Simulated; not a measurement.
A set of 12 reactions (atomization), with CCSD(T)/CBS values in kJ/mol:

```json
{"reaction": "`N[B]([SiH3])[GaH2]` → B• + Ga• + 7 H• + N• + Si•", "ΔE": "3307.2"}
{"reaction": "`N=CC(F)[SiH3]` → 2 C• + F• + 6 H• + N• + Si•", "ΔE": "3968.4"}
{"reaction": "`OC(Cl)[SiH2]S` → C• + Cl• + 5 H• + O• + S• + Si•", "ΔE": "3300.5"}
{"reaction": "`C[CH2][In]([NH2])[NH2]` → 2 C• + 9 H• + In• + 2 N•", "ΔE": "4793.7"}
{"reaction": "`CC#[C][GeH2][Cl]` → 3 C• + Cl• + Ge• + 5 H•", "ΔE": "3774.7"}
{"reaction": "`N=C[CH2][GeH3]` → 2 C• + Ge• + 7 H• + N•", "ΔE": "3848.9"}
{"reaction": "`Cc1cc(C)cc(C)c1` → 9 C• + 12 H•", "ΔE": "9426.9"}
{"reaction": "`C[NH2+][In-]([F])([F])[F]` → C• + 3 F• + 5 H• + In• + N•", "ΔE": "3851.8"}
{"reaction": "`[CH3][GeH2][C](=N)F` → 2 C• + F• + Ge• + 6 H• + N•", "ΔE": "3934.9"}
{"reaction": "`[NH2][Zn][N]([SiH3])[SiH3]` → 8 H• + 2 N• + 2 Si• + Zn (atom)", "ΔE": "3908.5"}
{"reaction": "`C[N](C)[Ga]([Cl])[N](C)C` → 4 C• + Cl• + Ga• + 12 H• + 2 N•", "ΔE": "7352.0"}
{"reaction": "`FC(F)(F)OB(Cl)Cl` → B• + C• + 2 Cl• + 3 F• + O•", "ΔE": "3310.8"}
```

Computed with an electronic-structure code on PBE0-D4/def2-TZVP structures; ΔE is electronic, products minus reactants. CCSD(T)/CBS adds triple-zeta CCSD(T) − MP2 to the extrapolated MP2 energy (def2 sets, frozen cores). This one scheme is used for every species, atoms too. For atomizations the MP2-based limit and the directly extrapolated one differ by several kJ/mol either way, and by 10 to 25 for some Ge, Se and Sn compounds, so smaller differences from it don't rank the levels. Functionals use def2-TZVPP. B3LYP here is the variant with VWN-RPA as its local correlation; programs differ in this. Open shells (•) are unrestricted, without spin–orbit coupling. Spin–orbit coupling would lower the free atoms: a little for B, C, Cl, F, O, S, Si; clearly for Ga, Ge; strongly for In. def2 core potentials past Kr. Bonds to Ga, Ge, In, Zn are less sure, by a few kJ/mol each and by 10 to 20 or more in all where they break to atoms, as the def2 sets lack core-valence functions. Scalar relativity is left out up to krypton. Each species was taken in one conformer, which may not be the lowest.

Task: Give the mean, mean absolute and largest difference (level minus CCSD(T)/CBS, kJ/mol) for: revPBE-D4, PBE0-D4, r2SCANh-D4, ωB97X-V, revPBE, r2SCAN, B3LYP, r2SCANh, CAM-B3LYP, HF/def2-SVP, MP2/def2-SVP, MP2/def2-QZVPP, HF/CBS(def2), MP2/CBS(def2). (Best estimate.)

Result: the program gave:
| level | mean | mean absolute | largest |
| --- | --- | --- | --- |
| revPBE-D4 | -23.4 | 44.0 | -100.7 |
| PBE0-D4 | 6.6 | 38.0 | 160.4 |
| r2SCANh-D4 | -25.1 | 34.6 | -85.2 |
| ωB97X-V | 16.1 | 19.1 | 33.0 |
| revPBE | -107.1 | 107.1 | -187.3 |
| r2SCAN | -1.4 | 26.0 | 66.9 |
| B3LYP | -54.5 | 54.5 | -95.4 |
| r2SCANh | -32.8 | 38.7 | -90.5 |
| CAM-B3LYP | -8.3 | 15.4 | -39.6 |
| HF/def2-SVP | -1266.4 | 1266.4 | -2165.3 |
| MP2/def2-SVP | -194.0 | 200.1 | -314.0 |
| MP2/def2-QZVPP | 27.9 | 43.1 | 162.8 |
| HF/CBS(def2) | -1287.8 | 1287.8 | -2308.2 |
| MP2/CBS(def2) | 76.5 | 76.8 | 203.4 |

The largest T1 diagnostic in the set is 0.017, for Zn (atom) (customary mark 0.02).

CCSD(T)/CBS is a level of theory with its own doubt, and the functionals carry their triple-zeta basis error, so these figures describe this set and don't rank the functionals.

Wall-clock times of runs on species here (8 to 21 atoms): revPBE-D4/def2-TZVPP single point (12 runs), 1.6 to 4.1 s each on 2 to 4 threads, plus one NVIDIA H100 GPU for 2 of the runs; PBE0-D4/def2-TZVPP single point (12 runs), 2.3 to 7 s each on 2 to 4 threads, plus one NVIDIA H100 GPU for 2 of the runs; CCSD(T)/def2-SVP single point (11 runs), 2.3 to 23 s each on 2 to 4 threads, plus one NVIDIA H100 GPU for 2 of the runs; wB97X-V/def2-TZVPP single point (12 runs), 3.2 to 15 s each on 2 to 4 threads, plus one NVIDIA H100 GPU for 2 of the runs; PBE0-D4/def2-TZVP relaxation (12 runs), 11 s to 2.7 min each on 2 to 4 threads, plus one NVIDIA H100 GPU for 2 of the runs; CCSD(T)/def2-TZVPP single point (11 runs), 34 s to 22 min each on 2 to 4 threads, plus one NVIDIA H100 GPU for 2 of the runs. They ran on various AMD EPYC, Arm Neoverse and Intel Xeon processors. The hosts and some GPUs were shared, so the times are rough. The program was a development build.
